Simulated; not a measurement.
Reaction: CHNO (SMILES N=C=O) + H+ → CH2NO+ (SMILES C(=N)=[OH+]) (another site lies 17 kcal/mol lower at wB97M-V/def2-TZVPD)
Each species at its own B3LYP-D3(BJ)/def2-TZVP minimum, one conformer.

Property: proton affinity (electronic), positive where energy is released, in kcal/mol. Radicals and triplets start from unrestricted determinants; spin-orbit coupling is neglected. CBS(X,Y): correlation extrapolated as X^-3, Hartree-Fock from the larger set (Q,5: extrapolated as (X+1)exp(-9√X)). A bracket is a step between two methods taken in the basis named. The functionals are non-relativistic, so their misses hold any scalar relativity. Double hybrids freeze cores in their MP2 part. '+ core + X2C': CCSD(T) terms for core correlation (cc-pwCVTZ) and scalar relativity (cc-pVTZ-DK).

CCSD(T)/CBS(cc-pVQZ,cc-pV5Z) + [CCSDT(Q) - CCSD(T)]/cc-pVTZ + core + X2C gives 162.1 kcal/mol.

**Question.** How far off this value is PBE/def2-TZVPD, in which direction, and which of these levels come nearer: r2SCAN/def2-TZVPD, PBE0/def2-TZVPD, B2PLYP/def2-TZVPD, CCSD(T)/CBS(cc-pVQZ,cc-pV5Z) + core + X2C?

**Answer.** PBE gives 158.9 kcal/mol, 3.2 kcal/mol below it. Differences of the others: r2SCAN/def2-TZVPD -2.9; PBE0/def2-TZVPD -0.5; B2PLYP/def2-TZVPD -2.3; CCSD(T)/CBS(cc-pVQZ,cc-pV5Z) + core + X2C 0.1 kcal/mol. Nearer than PBE: r2SCAN/def2-TZVPD, PBE0/def2-TZVPD, B2PLYP/def2-TZVPD, CCSD(T)/CBS(cc-pVQZ,cc-pV5Z) + core + X2C.
